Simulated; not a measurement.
Results of a calculation; reference values are marked as such.
Correlation energies from several functionals, in hartree. Species: Bi3+ [Hg]; Cs+ [Xe]. Level of theory: non-relativistic Kohn-Sham, exchange-only LDA, spin-polarised, spherical densities, point nucleus (a radial shooting solver on a logarithmic mesh with Libxc functionals). Every spin shell is full or empty, so the densities are truly spherical. Functionals are evaluated on that one density, not self-consistently.

| functional | Bi3+ | Cs+ |
|---|---|---|
| PW92 | -8.5214 | -5.2382 |
| VWN5 | -8.5559 | -5.2604 |
| Wigner | -4.3533 | -2.8919 |
| Chachiyo | -8.4312 | -5.1710 |
| PBE | -5.0096 | -2.9456 |
| LYP | -4.4172 | -2.7709 |
| P86 | -5.6270 | -3.3409 |
| PW91 | -5.3771 | -3.1805 |
| AM05 | -8.0372 | -4.8866 |
| OP (B88) | -4.3370 | -2.6939 |
| revTPSS | -5.0476 | -2.9820 |
| r2SCAN | -5.0549 | -2.9562 |
| Tao-Mo | -4.9015 | -2.8480 |

Timing: of two timed runs behind this, the shorter needed 0.18 s of wall time and the longer 0.23 s, on one thread (processor not recorded).
